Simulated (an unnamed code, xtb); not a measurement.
Two isomers of CH9FSi3

We compare X, `C[SiH2][SiH2][SiH2]F`, a singlet, with Y, `F[SiH2]C([SiH3])[SiH3]`, a singlet. Both are isolated molecules in the gas phase, relaxed with r2SCAN-D4/def2-SVP; each stands in its lowest conformer found.

Question: Which of the two would you expect CCSD(T)/def2-SVP + ΔMP2/def2-TZVPP electronic energies to favour?

Answer: Structure Y; the calculation gives E(Y) − E(X) = −0.288 eV.

How the difference moves with the method:

```csv
level,geometry,E(Y) − E(X) (eV),departure from the last row (eV),"job, with rough time for the two"
r2SCAN-D4/def2-SVP,r2SCAN-D4/def2-SVP,−0.088,+0.200,"optimisation, 2.2 min"
HF/def2-SVP,r2SCAN-D4/def2-SVP,−0.278,+0.009,part of the CCSD(T) run
MP2/def2-SVP,r2SCAN-D4/def2-SVP,−0.324,−0.037,part of the CCSD(T) run
CCSD(T)/def2-SVP,r2SCAN-D4/def2-SVP,−0.217,+0.070,single point
CCSD(T)/def2-SVP + ΔMP2/def2-TZVPP,r2SCAN-D4/def2-SVP,−0.288,,"single point, 64 s"
```

As drawn, Y has 2 C–Si, 2 Si–H in place of 2 Si–Si, 2 C–H.

The levels shown agree on the order. The largest departure from CCSD(T)/def2-SVP + ΔMP2/def2-TZVPP is that of r2SCAN-D4/def2-SVP, 0.200 eV. Levels run at GFN2-xTB geometries aren't shown. The last row adds to CCSD(T) the change of the MP2 difference between the two basis sets, here −0.070 eV.

With thermal terms from frequencies at re-optimised GFN2-xTB minima (ideal gas, soft modes damped towards free rotors, one conformer each, 298.15 K, 1 atm): the zero-point term adds −0.118 eV; ΔH is −0.420 and ΔG −0.381 eV.

The correlated steps freeze 17 core orbitals. Run with the unnamed code, xtb 6.7.1; the last row on 2 threads of Intel(R) Xeon(R) Processor @ 2.70GHz on a shared host.

Wall-clock times with 14 atoms in the input: unnamed code (10 runs), 0.47 to 74 s each. They ran on 2 threads of Intel Xeon at 2.7 GHz. Each time covers all that its run computed. The machines were shared with other jobs. The unnamed code was a development build.
